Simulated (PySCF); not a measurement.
The vertical singlet excitations below were computed for one of the candidates. Level of theory: TDDFT CAM-B3LYP/def2-SVPD, vertical, gas phase, core orbitals frozen in the response (PySCF). Geometries: GFN2-xTB, one conformer each.

```tsv
state	ν̃ (cm⁻¹)	f	main configurations (H = HOMO, L = LUMO)
S1	44840	0.0006	H→L+1 (96%)
S2	51970	0.011	H→L+7 (47%), H→L+5 (36%)
S3	53430	0.213	H-1→L+1 (92%)
S4	55410	0.0013	H-1→L (94%)
S5	56180	0.013	H→L (87%)
S6	57490	0.0023	H-3→L+1 (86%)
S7	58330	0.0054	H-1→L+2 (36%), H-1→L+3 (33%), H-2→L+1 (12%)
S8	58340	0.014	H-2→L+1 (36%), H-1→L+5 (24%), H-1→L+2 (12%)
```

Question: Which candidate is it?
A. `N#CCC[C@@H](F)[SiH3]`
B. `[SiH3]c1nncn1[SiH3]`
C. `C[C@H](F)C[SiH2]C#N`

Answer: B. Its S1, at 5.56 eV, is the lowest among the candidates; the nearest of the others has S1 at 7.22 eV. S1 is HOMO→LUMO+1 (96%). Löwdin shares by element: HOMO nitrogen 80% or more, carbon 15%; LUMO silicon 39% or more, hydrogen 31% or more (atoms not listed hold the other 30%). At the same level the other candidates give, for their lowest levels:
- `C[C@H](F)C[SiH2]C#N`: 7.22 eV (f 0.000); 7.53 eV (f 0.014); 7.53 eV (f 0.006); 8.36 eV (f 0.031); 8.43 eV (f 0.040); T1 6.01 eV; HOMO -10.59, LUMO 0.59 eV
- `N#CCC[C@@H](F)[SiH3]`: 7.84 eV (f 0.001); 7.91 eV (f 0.027); 8.18 eV (f 0.010); 8.22 eV (f 0.010); 8.31 eV (f 0.004); T1 6.53 eV; HOMO -10.12, LUMO 0.86 eV
Triplets come from the Tamm–Dancoff approximation.

Time and hardware: 3 timed runs behind this (TDDFT CAM-B3LYP/def2-SVPD; inputs of 14 to 15 atoms) took 41 s to 2 min of wall time each, on one thread of various AMD EPYC and Arm Neoverse processors. The hosts were shared with other jobs, which can slow a run.
